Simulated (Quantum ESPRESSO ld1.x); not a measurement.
Question: The mean radii <r> (bohr) of the occupied orbitals of an atom or ion are listed with their occupations. Method: non-relativistic Kohn-Sham, LDA (Slater exchange, Perdew-Zunger correlation), spin-unpolarised, spherical densities, point nucleus; computed with ld1.x of Quantum ESPRESSO 7.5.

| orbital | occ. | <r> |
|---|---|---|
| 1s | 2 | 0.01512 |
| 2s | 2 | 0.06307 |
| 2p | 6 | 0.05312 |
| 3s | 2 | 0.1560 |
| 3p | 6 | 0.1476 |
| 3d | 10 | 0.1274 |
| 4s | 2 | 0.3282 |
| 4p | 6 | 0.3261 |
| 4d | 10 | 0.3192 |
| 4f | 14 | 0.3004 |
| 5s | 2 | 0.6605 |
| 5p | 6 | 0.6830 |
| 5d | 10 | 0.7422 |
| 6s | 2 | 1.448 |
| 6p | 6 | 1.594 |
| 5f | 10 | 0.9604 |

Name the element and its charge.

Answer: Z = 100, fermium, charge +4: Fm4+ in [Rn] 5f10. The 1s radius gives Z: for a bare nucleus <r> = 1.5/Z, 0.015 bohr for Z = 100, and screening makes it slightly larger (0.01512 here). The occupations add up to 96, and the charge is Z minus that.

The calculation behind this took 0.63 s of wall time on one thread (processor not recorded).
